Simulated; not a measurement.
Species: CSi₂, charge 1, multiplicity 2. 
Structure (B3LYP-D3(BJ)/def2-TZVP minimum search):
```xyz
3

Si     0.0000     0.0000    -1.7618
C      0.0000     0.0000     0.0000
Si     0.0000     0.0000     1.7618
```
Charge +1, spin multiplicity 2.

Computed values are from the program. Cores are frozen in MP2, double hybrids, RPA and coupled cluster. Open shells: UHF or UKS. Spin-orbit coupling is left out. Non-relativistic. CBS marks a two-point X^-3 extrapolation of the correlation energy; Hartree-Fock from the larger set.

```
Quantity                                                                    Value
---------------------------  ----------------------------------------------------
total energy                 -615.7367 Eh at CCSD(T)/CBS(cc-pV(T+d)Z,cc-pV(Q+d)Z)
zero-point energy                 11.6 kJ/mol at B3LYP-D3(BJ)/def2-TZVP, harmonic
highest harmonic wavenumber                   1192 cm⁻¹ at B3LYP-D3(BJ)/def2-TZVP
T1 diagnostic                                           0.019 at CCSD/cc-pV(Q+d)Z
```
